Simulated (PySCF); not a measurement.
Molecule: `InChI=1S/C5H9B/c6-4-3-5(4)1-2-5/h4H,1-3,6H2/t4-/m1/s1`.

Structure with atom numbers: `[BH2:1][C@@H:2]1[CH2:3][C:4]12[CH2:5][CH2:6]2`. Each H is labelled by its parent atom. Ha(C3) is cis to B1 on the ring; Ha(C5), Ha(C6) are pro-R; Hb(C5), Hb(C6) are pro-S; Hb(C3) is trans to B1 on the ring.

Spin–spin couplings on one PBE0-D3(BJ)/def2-SVP geometry, PySCF, gas phase, non-relativistic, equivalent pairs averaged (spin–dipole term only in couplings to heteroatoms); isotopes ¹³C, ¹H; basis pcJ-1.

How do the couplings (Hz) change with the functional? Times are CPU seconds on 1 thread of an Arm Neoverse V2, shared host.

Results:


```tsv
functional	functions	¹J(C3,Ha(C3))	¹J(C3,Hb(C3))	¹J(C6,Ha(C6))	¹J(C5,Hb(C5))	¹J(C6,Hb(C6))	¹J(C5,Ha(C5))	¹J(C2,H(C2))	core-s
HF	252	203.0	201.9	199.0	199.0	198.4	198.2	187.2	39
LDA	252	135.9	135.9	132.7	131.8	131.9	132.4	126.6	22
PBE	252	160.2	159.5	156.4	155.5	155.5	155.8	148.5	32
KT2	252	171.9	171.5	167.6	166.7	166.7	167.0	157.6	35
PBE0	252	164.3	163.5	160.6	160.0	159.8	160.0	152.5	46
B97-2	252	157.4	156.5	153.8	153.3	153.1	153.2	145.2	45
```
